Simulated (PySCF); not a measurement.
One of the candidates below gave these computed data.

All candidates are C5H10OSi.

| technique | computed result |
| --- | --- |
| UV, first state | lowest singlet excitation: 5.62 eV (221 nm, f = 0.959) [TDDFT wB97X-D/def2-SVPD] |
| Dipole | 1.43 D [wB97X-D/def2-SVPD] |
| Triplet | lowest triplet excitation (Tamm–Dancoff): 3.21 eV [TDA wB97X-D/def2-SVPD] |
| Rotational structure | rotational constants A, B, C: 10.449, 0.698, 0.662 GHz [GFN2-xTB] |
| Polarisability | 100.5 au [wB97X-D/def2-SVPD] |

Electronic properties: PySCF, gas phase, density fitting. Levels stand in brackets. Isolated species at its GFN2-xTB geometry (one conformer only).

Task: Which candidate is it?
A. `C=C/C=C/O[SiH2]C`
B. `CO[C@@H]1C=CC[SiH2]1`
C. `C=C/C=C(/C)O[SiH3]`

Result: A. It is `C=C/C=C/O[SiH2]C`. Numbering: `[CH2:1]=[CH:2]/[CH:3]=[CH:4]/[O:5][SiH2:6][CH3:7]`. Its formula, C5H10OSi, gives 2 degrees of unsaturation: 0 rings and 2 π bonds in the structure found. The optimised geometry has point group Cs and is an asymmetric top.

The others, at the same levels:
- `C=C/C=C(/C)O[SiH3]` fails: its computed lowest singlet excitation is 5.45 eV (227 nm, f = 0.828) (against 5.62 eV), rotational constant A is 4.136 GHz (against 10.449 GHz) and smallest rotational constant is 0.900 GHz (against 0.662 GHz).
- `CO[C@@H]1C=CC[SiH2]1` fails: its computed lowest singlet excitation is 6.30 eV (197 nm, f = 0.021) (against 5.62 eV), lowest triplet excitation (Tamm–Dancoff) is 4.58 eV (against 3.21 eV) and static isotropic polarisability is 87.5 au (against 100.5 au).

Each candidate is one conformer, not necessarily the lowest. The conformers computed, where there is a choice (atom-mapped SMILES and torsion angles):
- `[CH2:1]=[CH:2]/[CH:3]=[CH:4]/[O:5][SiH2:6][CH3:7]`: C1–C2–C3–C4 180°, C3–C4–O5–Si6 180°, C4–O5–Si6–C7 180°
- `[CH2:1]=[CH:2]/[CH:3]=[C:4](/[CH3:5])[O:6][SiH3:7]`: C1–C2–C3–C4 180°, C3–C4–O6–Si7 180°

The conformers of `CO[C@@H]1C=CC[SiH2]1` aren't listed.

Run times: 3 timed runs behind this (TDDFT wB97X-D/def2-SVPD; inputs of 17 atoms) took 30 s to 1.9 min of wall time each, on one thread of Arm Neoverse V1 or Arm Neoverse V2 (where recorded). Some hosts were shared with other jobs, which can slow a run.
